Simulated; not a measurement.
Nd19+, configuration [Kr] 4d5. Method: non-relativistic Kohn-Sham, PBE, spin-unpolarised, spherical densities, point nucleus; relativity is left out, which matters for an element this heavy; computed with a radial shooting solver on a logarithmic mesh with Libxc functionals.

Normalised radial functions P(r) = r R(r), r in bohr:

```
   r/bohr * 2p, o 3s (the largest magnitude, 3.24, reaches the edge; | marks zero, & curves that meet)
 0.002254                             * o
 0.002541                             * o
 0.002865                             *  o
 0.003256                             *  o
 0.003672                             |* o
 0.004173                             |*  o
 0.004705                             |*  o
 0.005348                             |*  o
 0.006029                             |*   o
 0.006853                             | *  o
 0.007726                             | *  o
 0.008711                             | *   o
 0.009901                             |  *  o
  0.01116                             |   * o
  0.01269                             |    *o
  0.01431                             |     &
  0.01626                             |     o*
  0.01833                             |    o  *
  0.02083                             |    o    *
  0.02349                             |   o      *
  0.02649                             |  o         *
   0.0301                             |o             *
  0.03394                            o|                 *
  0.03858                          o  |                   *
  0.04349                         o   |                     *
  0.04943                       o     |                       *
  0.05574                     o       |                         *
  0.06335                   o         |                          *
  0.07142                   o         |                          *
  0.08053                   o         |                          *
  0.09153                    o        |                        *
   0.1032                      o      |                      *
   0.1173                          o  |                    *
   0.1322                             |o                *
   0.1503                             |    o        *
   0.1695                             |         o*
   0.1926                             |       *     o
   0.2172                             |    *           o
   0.2448                             |  *              o
   0.2783                             | *               o
   0.3138                             |*              o
   0.3566                             *             o
   0.4021                             *         o
    0.457                             *      o
   0.5152                             *    o
   0.5856                             *  o
   0.6603                             *o
   0.7444                             *o
   0.8461                             &
    0.954                             &
    1.084                             &
    1.222                             &
    1.389                             &
    1.567                             &
     1.78                             &
    2.007                             &
```

2p: eigenvalue -6600.4 eV, 0 radial nodes, <r> = 0.0918 bohr, 90 % of the charge inside 0.148 bohr. 3s: eigenvalue -1873.7 eV, 2 radial nodes at r = 0.0327, 0.130 bohr, <r> = 0.280 bohr, 90 % of the charge inside 0.409 bohr.

Run time: the run behind this took 0.12 s (wall time) on one thread of Arm Neoverse N1. The host was shared, so the time is rough.
